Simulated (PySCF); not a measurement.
F6Nb (SMILES [F][Nb-]([F])([F])([F])([F])[F]), charge -1, singlet, at a GFN2-xTB geometry (such geometries of metal compounds can be far from the true shape) (all electrons, no relativity); M06/3-21G in PySCF.

A correct input:

Here is a job for PySCF.
```python
from pyscf import gto, scf, dft

mol = gto.Mole()
mol.atom = '''
    Nb    0.00000000    0.00000000   -0.00000000
    F     1.11527446   -0.47737769   -1.40718583
    F    -1.11527446    0.47737769    1.40718583
    F    -1.17152260    0.79987238   -1.19984896
    F    -0.91410953   -1.60754884   -0.17913416
    F     0.91410953    1.60754884    0.17913416
    F     1.17152260   -0.79987238    1.19984896
'''
mol.basis = '3-21g'
mol.charge = -1
mol.verbose = 4
mol.build()

mf = dft.RKS(mol)
mf.xc = 'm06'
mf.kernel()
```

It converges to -4333.84878 Eh.

Edit:
```diff
 mol.charge = -1
+mol.unit = 'Bohr'
 mol.build()
```

Question: What happens when this is run?

Answer: unit='Bohr' was typed over coordinates in ångström. The run doesn't converge: `SCF not converged.`.

Edit:
```diff
 mf = dft.RKS(mol)
-mf.xc = 'm06'
+mf.xc = 'm6'
 mf.kernel()
```

Question: What happens when this is run?

Answer: The functional is misspelt as m6. The program stops before any SCF cycle: `KeyError: "LibXCFunctional: name 'M6' not found."`.

Edit:
```diff
-    F     1.11527446   -0.47737769   -1.40718583
-    F    -1.11527446    0.47737769    1.40718583
-    F    -1.17152260    0.79987238   -1.19984896
-    F    -0.91410953   -1.60754884   -0.17913416
-    F     0.91410953    1.60754884    0.17913416
-    F     1.17152260   -0.79987238    1.19984896
+F     2.10756328   -0.90211309   -2.65919583
+F    -2.10756328    0.90211309    2.65919583
+F    -2.21385686    1.51153973   -2.26738593
+F    -1.72741666   -3.03782704   -0.33851450
+F     1.72741666    3.03782704    0.33851450
+F     2.21385686   -1.51153973    2.26738593
 '''
```

Question: What happens when this is run?

Answer: Coordinates in bohr were typed where the program reads ångström. The run doesn't converge: `SCF not converged.`.

Edit:
```diff
 mf.xc = 'm06'
+mf.max_cycles = 200
+mf.conv_tol = 1e-2
 mf.kernel()
```

Question: Predict the outcome of the edited job.

Answer: mf.max_cycles is no attribute (max_cycle is), and conv_tol is loose. The run ends without an error and gives nearly the same energy, 10.7 µEh from the correct input's -4333.84878 Eh.
